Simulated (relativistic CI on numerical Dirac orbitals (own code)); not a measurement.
## U LXVII: sensitivity of the levels to the model

Base calculation: Dirac-Coulomb-Breit CI, orbitals from a KLI potential per configuration, model QED, unscaled Slater integrals.

CI space (outside the closed core [Ne]): 3s²3p⁶3d⁸, 3s²3p⁵3d⁹, 3s²3p⁴3d¹⁰, 3s3p⁶3d⁹, 3p⁶3d¹⁰, 3s3p⁵3d¹⁰, 3s²3p⁶3d⁷4s, 3s²3p⁶3d⁷4p, 3s²3p⁴3d⁹4s, 3s²3p⁶3d⁷4d, 3s²3p⁵3d⁸4s, 3s²3p⁴3d⁹4p, 3s²3p⁶3d⁷4f, 3s²3p⁴3d⁹4d, 3s²3p⁵3d⁸4p, 3s3p⁵3d⁹4s, 3s²3p⁶3d⁶4s², 3s3p⁵3d⁹4p, 3s²3p⁵3d⁸4d, 3s²3p⁶3d⁶4s4p, 3s3p⁶3d⁸4s, 3s²3p⁵3d⁸4f, 3s3p⁵3d⁹4d, 3s²3p⁶3d⁷5s, 3s²3p⁶3d⁶4s4d, 3s²3p⁶3d⁶4p², 3p⁶3d⁹4s, 3s²3p⁵3d⁷4s², 3s²3p⁶3d⁷5p, 3s3p⁶3d⁸4p, 3s²3p⁶3d⁶4p4d, 3s²3p⁶3d⁷5d, 3p⁶3d⁹4p, 3s²3p⁵3d⁷4s4p, 3s²3p⁶3d⁷5f, 3s²3p⁶3d⁷5g. Levels of other configurations are missing.

Variants: (1) one mean potential for all configurations. Shifts of the energy above 3s²3p⁶3d⁸ ³F4, in eV, for the lowest level and the first level of each name with at least 55 % of one term (blank where a level changes its place among those of its configuration and J or its character, or is not in the variant):

| Level | Base | Δ(1) |
| --- | --- | --- |
| 3s²3p⁶3d⁸ ³F4 | 0.00 | 0.00 |
| 3s²3p⁶3d⁸ ³F3 | 188.51 | +0.01 |
| 3s²3p⁶3d⁸ ¹G4 | 207.24 | +0.01 |
| 3s²3p⁶3d⁸ ³P1 | 209.14 | +0.01 |
| 3s²3p⁶3d⁸ ³F2 | 386.51 | +0.02 |
| 3s²3p⁵3d⁹ ³F°4 | 677.92 | -0.38 |
| 3s²3p⁵3d⁹ ³D°3 | 712.58 | -0.37 |
| 3s²3p⁵3d⁹ ¹P°1 | 727.43 | -0.37 |
| 3s²3p⁵3d⁹ ³P°0 | 897.25 | -0.37 |
| 3s²3p⁴3d¹⁰ ³P2 | 1397.62 | -0.57 |
| 3s²3p⁴3d¹⁰ ¹S0 | 1426.03 | -0.56 |
| 3s²3p⁵3d⁹ ³F°2 | 1808.00 | -0.38 |
| 3s3p⁶3d⁹ ³D3 | 1972.60 | -0.21 |
| 3s3p⁶3d⁹ ³D1 | 2165.51 | -0.22 |

At this charge energies of transitions that change n are usually good to better than 1 %, and those within a shell (Δn = 0) to a few per cent.

Ionisation energy from one configuration of each of the two ions, the ground ones as tabulated or assumed: base 7727.66 eV. The NIST ASD value (theoretical) is 7730 ± 40 eV.

LS names give the leading component of a level, which can be under half, so a name can repeat, a term be missing and a line seem to break the LS rules.

Cost: of two timed runs behind this, the shorter took 15 s of wall time and the longer 17 s, on one thread (processor not recorded).
